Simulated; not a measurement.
Results of a calculation; reference values are marked as such.
The californium ion Cf4+, 94 electrons, occupied as [Xe] 4f14 5d10 5f8 6s1.5 6p6 7p0.5 (fractional occupations, a model configuration). Level of theory: Dirac Kohn-Sham, SOGGA, spin-unpolarised, spherical densities, finite nucleus; open shells fill j = l - 1/2 first; Fermi nuclear charge, rms radius 5.84 fm (estimated from 0.836 A^(1/3) + 0.57 fm) (a radial shooting solver on a logarithmic mesh with Libxc functionals).

Normalised radial functions P(r) = r R(r) (large component), r in bohr:

r           6d3/2
0.002862   0.0004
0.003332   0.0005
0.00391    0.0008
0.004588   0.0011
0.005341   0.0015
0.006268   0.0022
0.007297   0.0032
0.008563   0.0046
0.009968   0.0065
0.0117     0.0094
0.01362    0.0132
0.01598    0.0188
0.01861    0.0261
0.02183    0.0363
0.02542    0.0491
0.02983    0.0662
0.035      0.0872
0.04075    0.1103
0.04782    0.1364
0.05567    0.1602
0.06533    0.1795
0.07605    0.1865
0.08925    0.1747
0.1039     0.1391
0.1219     0.0731
0.1419    -0.0131
0.1666    -0.1153
0.1955    -0.2058
0.2276    -0.2541
0.267     -0.2404
0.3109    -0.1558
0.3648    -0.0033
0.4247     0.1676
0.4984     0.3215
0.5802     0.3924
0.6809     0.3521
0.7927     0.2029
0.9302    -0.0394
1.083     -0.3007
1.271     -0.5514
1.491     -0.7289
1.736     -0.8031
2.037     -0.7774
2.372     -0.6726
2.783     -0.5138
3.24      -0.3535
3.803     -0.2073
4.427     -0.1074
5.195     -0.0446
6.048     -0.0157
7.097     -0.0040
8.262     -0.0008
9.696     -0.0001

6d3/2 (empty): eigenvalue -37.383 eV, 3 radial nodes at r = 0.139, 0.366, 0.908 bohr, <r> = 2.06 bohr, 90 % of the charge inside 3.01 bohr.

Cost: the calculation behind this took 0.21 s (wall time) on one thread (processor not recorded).
